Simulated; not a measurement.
Reaction (atomization): `Brc1ccsc1` → Br• + 4 C• + 3 H• + S•

Isolated molecules relaxed with PBE0-D4/def2-TZVP; ΔE leaves out vibrations. CCSD(T)/CBS is the MP2 limit (def2-TZVPP, def2-QZVPP) plus CCSD(T) − MP2 in def2-TZVPP, frozen cores. This one scheme is used for every species, atoms too. Functionals use def2-TZVPP. No spin–orbit coupling; open shells (•) take unrestricted orbitals. Spin–orbit coupling would lower the free atoms: a little for C, S; clearly for Br. For Br outer-core shells are correlated without core-valence functions, so the limit isn't a true one: a few kJ/mol of doubt a bond, and 10 to 20 or more in all where bonds break to atoms. Scalar relativity is left out up to krypton.

**Question.** What is ΔE at CCSD(T)/CBS? (Estimate.)

**Answer.** The calculation gave: +40.26 eV.

**Question.** What do these levels give: PBE-D4, revPBE-D4, B97M-V, r2SCAN0-D4, BHLYP-D4, ωB97M-V, revPBE, LC-ωPBE, MP2/def2-SVP, HF/def2-QZVPP, MP2/def2-QZVPP, HF/CBS(def2)? (Best estimate.)

**Answer.** Computed: PBE-D4 42.28, revPBE-D4 41.09, B97M-V 40.62, r2SCAN0-D4 39.98, BHLYP-D4 38.64, ωB97M-V 40.44, revPBE 40.15, LC-ωPBE 40.30, MP2/def2-SVP 39.42, HF/def2-QZVPP 28.33, MP2/def2-QZVPP 41.41, HF/CBS(def2) 28.33 eV.

Largest T1 diagnostic among the species: 0.011.

The D4 term adds +0.50 eV with B3LYP and +0.26 eV with PBE0; it sums over pairs of atoms, weighted by their polarisabilities, and B3LYP, whose exchange is more repulsive, gets the larger term. From r2SCAN to r2SCAN0 (25 % exact exchange), in def2-TZVPP and without D4, ΔE moves by −0.85 eV: exact exchange takes away binding that semilocal exchange gives to molecules.

B3LYP here is the variant with VWN-RPA as its local correlation; programs differ in this.

For atomizations the MP2-based limit and the directly extrapolated one differ by several kJ/mol either way, and by 10 to 25 for some Ge, Se and Sn compounds, so smaller differences from it don't rank the levels.

Wall-clock times of runs on species here (9 atoms): revPBE-D4/def2-TZVPP single point, 2.8 s; LC-wPBE/def2-TZVPP single point, 3.8 s; r2SCAN0-D4/def2-TZVPP single point, 8.5 s; B97M-V/def2-TZVPP single point, 15 s; PBE0-D4/def2-TZVP relaxation, 46 s; CCSD(T)/def2-TZVPP single point, 5.6 min. They ran on 4 threads of Arm Neoverse V1. The hosts were shared, and the program was a development build.
